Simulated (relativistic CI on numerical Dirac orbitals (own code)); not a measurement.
## Energy levels of Og16+

Computed by Dirac-Coulomb-Breit CI, KLI orbitals optimised for each configuration, model QED (radiative potential, 1s self-energy scaled to tabulated hydrogen-like ionisation energies up to Z = 110 and extrapolated), unscaled Slater integrals (own radial code, finite nucleus).

Configuration list (outside the closed core [Xe] 4f14 5d10 5f14 6s2): 6p6 6d2, 6p6 6d 7s, 6p6 6d 6f, 6p6 7s2, 6p5 6d3, 6p6 5g2, 6p6 6f2, 6p6 6d 5g, 6p6 6d 7p, 6p6 5g 7s, 6p6 7s 7p, 6p6 6f 7s, 6p6 6d 6g, 6p5 6d2 6f, 6p6 5g 7p. Double excitations out of closed p, d and f shells are left out; levels of such configurations are missing from the list, as are those of other unlisted configurations, and high levels can miss mixing partners. These lack a partner that the ground configuration has and come out too high: 6p5 6d2 6f.

The lowest level is 6p6 6d2 3F_2, with 74 % of that term; Hund's rules for 6p6 6d2 give 3F with J = 2, in agreement.

```csv
No.,Configuration,Term,J,E (cm⁻¹),%,Landé g,jj configuration (%)
1,6p6 6d2,3F,2,0,74,0.765,6d3/2^2 (99)
2,6p6 6d2,3P,0,28661,72,,6d3/2^2 (98)
3,6p6 6d2,3F,3,71786,99,1.082,6d3/2 6d5/2 (99)
4,6p6 6d2,3P,2,84962,48,1.175,6d3/2 6d5/2 (98)
5,6p6 6d2,1G,4,89452,67,1.081,6d3/2 6d5/2 (97)
6,6p6 6d2,3P,1,89952,99,1.500,6d3/2 6d5/2 (99)
7,6p6 6d2,3F,4,154539,67,1.167,6d5/2^2 (97)
8,6p6 6d2,3P,2,164057,48,1.223,6d5/2^2 (99)
9,6p6 6d2,1S,0,197107,72,,6d5/2^2 (98)
10,6p6 6d 7s,3D,1,338235,100,0.497,6d3/2 7s (100)
11,6p6 6d 7s,3D,2,344214,70,1.116,6d3/2 7s (98)
12,6p6 6d 7s,3D,3,414968,100,1.333,6d5/2 7s (100)
13,6p6 6d 7s,1D,2,427219,70,1.049,6d5/2 7s (98)
14,6p6 6d 7p,3F°,2,503538,72,0.767,6d3/2 7p1/2 (98)
15,6p6 6d 7p,3D°,1,513031,50,0.825,6d3/2 7p1/2 (93)
16,6p5 6d3,3D°,2,536545,26,1.117,6p3/2^3 6d3/2^3 (93)
17,6p5 6d3,5D°,1,543111,32,1.005,6p3/2^3 6d3/2^3 (84)
18,6p5 6d3,5D°,0,548061,58,,6p3/2^3 6d3/2^3 (93)
19,6p5 6d3,3F°,3,555038,24,1.072,6p3/2^3 6d3/2^3 (94)
20,6p6 6d 7p,3P°,2,585118,41,1.294,6d5/2 7p1/2 (91)
21,6p6 6d 7p,3F°,3,586518,42,1.119,6d5/2 7p1/2 (91)
22,6p5 6d3,5F°,3,594689,35,1.291,6p3/2^3 6d3/2^2 6d5/2 (91)
23,6p5 6d3,5S°,2,602784,32,1.598,6p3/2^3 6d3/2^2 6d5/2 (88)
24,6p5 6d3,5G°,4,604162,30,1.218,6p3/2^3 6d3/2^2 6d5/2 (94)
25,6p5 6d3,3F°,2,610401,40,1.052,6p3/2^3 6d3/2^2 6d5/2 (90)
26,6p5 6d3,5D°,1,613526,40,0.967,6p3/2^3 6d3/2^2 6d5/2 (96)
27,6p5 6d3,3G°,5,616988,29,1.175,6p3/2^3 6d3/2^2 6d5/2 (92)
28,6p5 6d3,3F°,4,617723,31,1.119,6p3/2^3 6d3/2^2 6d5/2 (94)
29,6p5 6d3,3G°,3,617923,44,1.005,6p3/2^3 6d3/2^2 6d5/2 (90)
30,6p5 6d3,3P°,0,619099,44,,6p3/2^3 6d3/2^2 6d5/2 (89)
31,6p5 6d3,3H°,6,622162,45,1.134,6p3/2^3 6d3/2^2 6d5/2 (97)
32,6p5 6d3,3G°,4,630604,32,1.109,6p3/2^3 6d3/2^2 6d5/2 (95)
33,6p5 6d3,3S°,1,631827,34,1.608,6p3/2^3 6d3/2^2 6d5/2 (95)
34,6p5 6d3,3D°,2,632601,32,1.199,6p3/2^3 6d3/2^2 6d5/2 (94)
35,6p5 6d3,3G°,3,632987,24,1.174,6p3/2^3 6d3/2^2 6d5/2 (92)
36,6p5 6d3,3G°,3,641942,44,0.831,6p3/2^3 6d3/2^2 6d5/2 (54)
37,6p5 6d3,3G°,5,645822,33,1.094,6p3/2^3 6d3/2^2 6d5/2 (95)
38,6p5 6d3,5D°,4,652922,34,1.236,6p3/2^3 6d3/2^2 6d5/2 (86)
39,6p6 6d 6f,3F°,2,655875,31,0.840,6d3/2 6f5/2 (52)
40,6p6 6d 5g,1H,5,658380,42,0.974,6d3/2 5g7/2 (60)
41,6p6 6d 5g,3G,3,659090,59,0.863,6d3/2 5g7/2 (98)
42,6p5 6d3,3P°,2,659885,36,1.274,6p3/2^3 6d3/2^2 6d5/2 (91)
43,6p6 6d 5g,3H,4,660334,70,0.871,6d3/2 5g7/2 (83)
44,6p6 6d 5g,3I,5,663198,49,0.952,6d3/2 5g9/2 (60)
45,6p6 6d 5g,3F,4,669464,41,1.107,6d3/2 5g9/2 (83)
```

Energies count from the lowest computed level; ° marks odd parity. Filled j subshells are mostly left out of the jj labels.

The mean weight of the leading LS term, summed over parents, in these 45 levels is 50 %, and that of the leading jj configuration (from the same eigenvectors) 91 %, so jj coupling describes them better and the LS labels are nominal.

At this charge energies of transitions that change n are usually good to better than 1 %, and those within a shell (Δn = 0) to a few per cent. Terms inside the open d or f shell come out 10 to 20 % too wide with unscaled integrals.

LS names give the leading component of a level, which can be under half, so a name can repeat, a term be missing and a line seem to break the LS rules.

Timing: the calculation behind this needed 3.5 s (wall time) on one thread of Arm Neoverse N1. The host was shared, so the time is rough.
